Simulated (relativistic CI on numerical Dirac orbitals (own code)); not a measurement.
Sensitivity of the levels of At to α and to the nuclear radius

Calculated at this level of theory: Dirac-Coulomb-Breit CI, separate exchange-only KLI orbitals for each configuration, valence Slater integrals scaled by 0.85, P86 correlation energy added to each configuration, derivatives by finite differences, QED left out (own radial code, finite nucleus).

CI space (outside the closed core [Xe] 4f14 5d10): 6s2 6p5, 6s2 6p4 6d, 6s2 6p4 7s, 6s2 6p4 7p, 6s 6p6, 6s2 6p3 6d2, 6s2 6p4 7d, 6s2 6p4 5f. Levels of other configurations are missing.

With x = (α/α₀)² − 1 an excitation energy changes as ω = ω₀ + qx; K = 2q/ω₀ is the relative enhancement. Terms are leading LS components, so labels can repeat. The field-shift factor is F = δν/δ⟨r²⟩ for the transition from the lowest level.

Lowest level 6s2 6p5 2P°_3/2.

```tsv
Level	ω₀ (cm⁻¹)	q (cm⁻¹)	F (GHz/fm²)
6s2 6p5 2P°_1/2	24068.5	34630	-10.1
6s2 6p4 7s 4P_5/2	45996.3	-15980	37.4
6s2 6p4 7s 2P_3/2	48089.3	-14690	32.6
6s2 6p4 7s 2S_1/2	55848.1	-12770	34
6s2 6p4 7p 4P°_3/2	56408.6	-12710	21.6
6s2 6p4 7p 4D°_5/2	56589.4	-12480	21.5
6s2 6p4 7p 2D°_5/2	57570.8	-11260	21
6s2 6p4 7p 4D°_7/2	57645.9	-11270	21
6s2 6p4 7p 2P°_1/2	57724.7	-11460	21
6s2 6p4 7p 2P°_3/2	59109.4	-11080	20.7
6s2 6p4 6d 4D_7/2	59879.2	-9540	20.3
6s2 6p4 6d 4D_5/2	60089.6	-9317	20.2
6s2 6p4 6d 4D_3/2	60183.2	-9449	20.5
6s2 6p4 6d 2P_1/2	60352.0	-9917	20.6
6s2 6p4 6d 4F_9/2	60440.0	-10320	20.6
6s2 6p4 6d 2F_7/2	61322.3	-10390	20.7
6s2 6p4 6d 4P_1/2	62043.5	-10530	20.9
6s2 6p4 6d 2P_3/2	62616.5	-10590	20.3
6s2 6p4 6d 2D_5/2	62884.8	-10950	20.9
6s2 6p4 7p 2P°_1/2	66289.8	-10360	21.4
6s2 6p4 7p 2P°_3/2	67556.7	-9001	20.8
6s2 6p4 7d 4D_3/2	67592.5	-10050	21.1
6s2 6p4 7d 4D_7/2	67627.1	-10590	20.8
```

Correlation outside the listed configurations is missing or only estimated: errors of thousands of cm⁻¹ between configurations and terms are usual at this charge. Rates and lifetimes follow the computed energies and can be off by large factors. The fine structure of a lone outer electron comes out too small, for d and f at times inverted, and misplaced configurations move strength between like terms.

Q: Which transition from the lowest level has the largest |K|?

A: 6s2 6p5 2P°_1/2 at 24068.5 cm⁻¹, K = 2.88.
